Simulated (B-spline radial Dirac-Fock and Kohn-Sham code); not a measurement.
# Elastic and transport cross sections of bohrium for electrons

Method: relativistic (Dirac) partial waves in the static field of the Dirac-Fock atom with Furness-McCarthy exchange, without polarisation or absorption potentials. Computed with a B-spline atomic structure program. σ_tr1 and σ_tr2 weight the cross section with 1 − P₁ and 1 − P₂ of cos θ; "backward" is the share scattered beyond 90°.

```
energy (eV)  σ (a₀²)  σ_tr1 (a₀²)  σ_tr2 (a₀²)  σ/σ_tr1  backward (%)
       5580     5.39        0.499        0.616     10.8           3.5
       5790     5.30        0.476        0.594     11.1           3.4
       5810     5.29        0.474        0.592     11.1           3.4
       8820     4.28        0.275        0.384     15.6           2.1
      10000     4.01        0.233        0.335     17.3           1.8
      10700     3.87        0.212        0.310     18.3           1.6
      11500     3.73        0.192        0.286     19.4           1.5
      11700     3.70        0.188        0.280     19.7           1.5
      15200     3.21        0.131        0.206     24.6           1.1
      16000     3.13        0.122        0.194     25.7           1.1
      16700     3.05        0.115        0.184     26.6           1.0
      19900     2.77       0.0896        0.148     31.0          0.86
      20000     2.77       0.0890        0.147     31.1          0.86
      21300     2.67       0.0814        0.136     32.8          0.81
      24300     2.48       0.0675        0.115     36.8          0.71
      30000     2.20       0.0499       0.0876     44.2          0.59
      33800        ?            ?            ?        ?             ?
      44000     1.77       0.0287       0.0528     61.7          0.40
```

Q: Fill in the row for 33.8 keV.

A: σ = 2.06 a₀², σ_tr1 = 0.0420 a₀², σ_tr2 = 0.0749 a₀², σ/σ_tr1 = 49.0, backward 0.52 %. The ratio σ/σ_tr1 is roughly the number of elastic collisions that randomise the direction.
